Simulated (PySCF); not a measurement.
An unknown is described by computed data only.

Formula: C5H10FN.

| Property | Result |
| --- | --- |
| NMR, other nuclei | isotropic shieldings of nuclei other than C and H, by class: 235 (1 N), 388 (1 F) ppm [GIAO PBE0/pcSseg-1] |
| 1H NMR | chemical shifts (computed TMS as zero) by class: 6.16 (1 H), 5.57 (1 H), 5.51 (1 H), 4.34 (1 H), 3.11 (1 H), 2.70 (1 H), 2.58 (1 H), 2.25 (1 H), 0.78 (2 H) ppm [GIAO PBE0/pcSseg-1] |
| Dipole | 1.67 D [PBE0/pcSseg-1] |
| Rotational structure | rotational constants A, B, C: 4.842, 1.472, 1.369 GHz [GFN2-xTB] |
| 13C NMR | chemical shifts (computed TMS as zero) by class: 140.3 (1 C), 127.1 (1 C), 102.5 (1 C), 51.2 (1 C), 43.4 (1 C) ppm [GIAO PBE0/pcSseg-1] |

Electronic properties: PySCF, gas phase, density fitting. Levels stand in brackets. NMR shifts are as computed; neighbouring signals can stand in another order in a measured spectrum. One conformer (not necessarily the lowest) at the GFN2-xTB geometry, without solvent, vibrations or thermal averaging. NMR values are class means; diastereotopic atoms form classes of their own.

**Question.** What is the compound? Reason from the data.

**Answer.** Numbering: `[CH2:1]=[CH:2][CH2:3][C@@H:4]([F:5])[CH2:6][NH2:7]`. Its formula, C5H10FN, gives 1 degree of unsaturation: 0 rings and 1 π bond in the structure found. 5 carbons fall into 5 classes; from least to most shielded: alkene CH carbon [C2] (140.3 ppm), terminal =CH2 carbon [C1] (127.1 ppm), sp3 C–F carbon [C4] (102.5 ppm), sp3 carbon bound to nitrogen [C6] (51.2 ppm), allylic carbon [C3] (43.4 ppm). Hydrogen classes from least to most shielded: 1 H on an alkene CH carbon, C2 (6.16 ppm), 1 H on a terminal =CH2 carbon, C1 (5.57 ppm), 1 H on a terminal =CH2 carbon, C1 (5.51 ppm), 1 H on an sp3 C–F carbon, C4 (4.34 ppm), 1 H on an sp3 carbon bound to nitrogen, C6 (3.11 ppm), 1 H on an sp3 carbon bound to nitrogen, C6 (2.70 ppm), 1 H on an allylic carbon, C3 (2.58 ppm), 1 H on an allylic carbon, C3 (2.25 ppm), 2 H on a primary amine nitrogen, N7 (0.78 ppm, a mean of values up to 1.2 ppm apart in this geometry). The other shieldings belong to: 235 ppm, primary amine nitrogen [N7]; 388 ppm, alkyl fluorine [F5]. The optimised geometry has point group C1 and is an asymmetric top. Structure: `C=CC[C@@H](F)CN`. The assignments are read from this structure; whether some other isomer fits the data as well wasn't checked. The mirror image fits equally.

The values belong to the conformer `[CH2:1]=[CH:2][CH2:3][C@@H:4]([F:5])[CH2:6][NH2:7]`: C1–C2–C3–C4 105°, C2–C3–C4–F5 -69°, C3–C4–C6–N7 172°, H–N7–C6–C4 -59°, H–N7–C6–C4 60°.

Run time: the PBE0/pcSseg-1 NMR shielding run behind this (17 atoms in its input) took 22 s (wall time) on one thread (processor not recorded).
